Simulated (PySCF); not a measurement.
Job file and geometry (Å, from GFN2-xTB) of an NMR shielding run on SMILES C=Cc1cc(Cl)oc1C(=O)Br, C7H4BrClO2, GIAO PBE0/pcSseg-1 NMR shielding, non-relativistic, gas phase in PySCF 2.14.0, density-fitted response routines; density fitting, a coarse starting grid and PySCF grid level 2 are the driver's defaults:

```
$ OMP_NUM_THREADS=1 python probes_run.py task.json out

{"job": {"kind": "nmr", "xc": "PBE0", "basis": "pcSseg-1"}, "charge": 0, "multiplicity": 1}
C      2.509520    -0.419631    -0.665844
C      1.472998     0.359902    -0.372451
C      0.155323    -0.131176    -0.046394
C     -0.301376    -1.470537     0.025948
C     -1.623713    -1.399514     0.372404
Cl    -2.756069    -2.630215     0.624818
O     -2.030611    -0.140207     0.520724
C     -0.956744     0.653699     0.268911
C     -1.072670     2.074978     0.347306
O     -0.243429     2.909191     0.161615
Br    -2.899485     2.625099     0.838054
H      2.435768    -1.493452    -0.680929
H      3.471844    -0.001218    -0.901819
H      1.576079     1.435550    -0.364306
H      0.258149    -2.364479    -0.149950
```

Question: Write the output of this run.

Answer: 
```
coarse grid: 70160 points
cycle   1  E = -3452.4634624757  dE =  1.127e+00  |g| = 1.151e+00  |ddm| = 4.401e+00
cycle   2  E = -3451.6904237583  dE =  7.730e-01  |g| = 2.193e+00  |ddm| = 3.003e+00
cycle   3  E = -3452.6124016245  dE = -9.220e-01  |g| = 4.464e-01  |ddm| = 2.581e+00
cycle   4  E = -3452.6457936502  dE = -3.339e-02  |g| = 1.957e-01  |ddm| = 6.221e-01
cycle   5  E = -3452.6531177963  dE = -7.324e-03  |g| = 4.930e-02  |ddm| = 2.017e-01
cycle   6  E = -3452.6534832210  dE = -3.654e-04  |g| = 1.762e-02  |ddm| = 5.379e-02
cycle   7  E = -3452.6535540528  dE = -7.083e-05  |g| = 5.588e-03  |ddm| = 2.132e-02
cycle   8  E = -3452.6535610070  dE = -6.954e-06  |g| = 1.550e-03  |ddm| = 5.743e-03
final grid: 147184 points
cycle   9  E = -3452.6535857624  dE =  1.077e-06  |g| = 2.685e-03  |ddm| = 5.279e-03
cycle  10  E = -3452.6535803940  dE =  5.368e-06  |g| = 5.460e-03  |ddm| = 8.507e-03
cycle  11  E = -3452.6535874637  dE = -7.070e-06  |g| = 5.213e-04  |ddm| = 5.932e-03
cycle  12  E = -3452.6535875173  dE = -5.358e-08  |g| = 8.509e-05  |ddm| = 5.009e-04
cycle  13  E = -3452.6535875186  dE = -1.364e-09  |g| = 1.703e-05  |ddm| = 8.521e-05
cycle  14  E = -3452.6535875187  dE = -7.185e-11  |g| = 1.040e-05  |ddm| = 3.485e-05
converged SCF energy = -3452.6535875187

GIAO shielding tensors (ppm)
atom      isotropic    diamagn.    paramagn.     s11        s22        s33       span
  0 C       55.661     255.766    -200.105    -59.374     57.779    168.578    227.952
  1 C       52.871     250.953    -198.082    -65.055     53.923    169.745    234.801
  2 C       42.076     258.063    -215.987    -16.841     -2.658    145.727    162.568
  3 C       71.880     250.496    -178.617     -1.789     69.875    147.553    149.342
  4 C       29.045     252.432    -223.388    -41.728     54.604     74.259    115.987
  5 Cl     713.112    1144.910    -431.798    481.392    674.323    983.620    502.228
  6 O       16.903     398.632    -381.729   -106.746    -15.566    173.021    279.767
  7 C       43.474     260.456    -216.981    -10.649     45.536     95.536    106.184
  8 C       16.251     239.518    -223.267    -67.114     48.546     67.320    134.434
  9 O     -223.747     399.153    -622.900   -649.059   -257.541    235.358    884.418
 10 Br    1594.322    3122.274   -1527.953    759.619   1253.300   2770.046   2010.427
 11 H       25.422      32.372      -6.949     22.444     23.584     30.239      7.796
 12 H       25.617      28.185      -2.568     23.346     24.275     29.230      5.883
 13 H       23.962      31.280      -7.318     19.299     23.119     29.469     10.170
 14 H       24.810      32.992      -8.182     20.885     24.841     28.705      7.821
```

Relativistic effects, spin–orbit coupling among them, are left out; they matter for Br and for the light atoms bonded to it.

Size and cost of the density-fitted run: 238 basis functions, 54 s wall time on 1 thread of an Arm Neoverse V2, shared host; peak memory 1.1 GiB.
